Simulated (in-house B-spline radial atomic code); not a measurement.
Ionisation energies with and without relativity, with size and susceptibility from the Dirac run. Dirac energy differences include first-order Breit, QED and recoil terms. NIST's values go from ground level to ground level; the uncertainty of those that are theory runs from under 0.1 % in few-electron ions to several per cent in heavy many-electron ones. Computed with an all-electron radial atomic-structure program (B-spline basis): non-relativistic Hartree-Fock and Dirac-Hartree-Fock, averages of the configuration (point nuclei without relativity, finite nuclei with it).

Some pairs differ by more than the removed electron.

```csv
ion,configuration,configuration after,ionisation non-relativistic (eV),ionisation Dirac Breit and QED (eV),tabulated value (eV),tabulated kind,radius at density 0.001 (bohr),diamagnetic susceptibility (10⁻⁶ cm³/mol)
Mg+,[Ne] 3s1,[He] 2s2 2p6,14.721,14.741,15.03527,measured,3.841,-11.065
Cl+,[Ne] 3s2 3p4,[Ne] 3s2 3p3,24.320,24.303,23.81364,measured,3.566,-16.374
Ti+,[Ar] 3d2 4s1,[Ar] 3d2,?,?,?,measured,?,?
Cr+,[Ar] 3d5,[Ar] 3d4,13.580,13.471,16.48631,measured,3.498,-17.14
Sb+,[Kr] 4d10 5s2 5p2,[Kr] 4d10 5s2 5p1,?,?,?,measured,?,?
Lu+,[Xe] 4f14 6s2,[Xe] 4f14 6s1,11.798,12.597,14.13,semi-empirical,4.743,-46.193
Cm+,[Rn] 5f7 7s2,[Rn] 5f8,-,10.530,12.4,semi-empirical,4.918,-63.96
Db+,[Rn] 5f14 6d2 7s2,[Rn] 5f14 6d2 7s1,11.854,14.964,14,tabulated theory,4.579,-57.892
```

Question: Fill in the row of Ti+.

Answer: ionisation non-relativistic (eV): 12.638; ionisation Dirac Breit and QED (eV): 12.715; tabulated value (eV): 13.5755; radius at density 0.001 (bohr): 4.219; diamagnetic susceptibility (10⁻⁶ cm³/mol): -23.372.

Question: Fill in the row of Sb+.

Answer: ionisation non-relativistic (eV): 15.374; ionisation Dirac Breit and QED (eV): 15.401; tabulated value (eV): 16.626; radius at density 0.001 (bohr): 4.318; diamagnetic susceptibility (10⁻⁶ cm³/mol): -38.456.

Run times: 31 timed runs behind this took 0.02 to 2.5 s of wall time each (median 0.74 s), on one thread (processor not recorded).
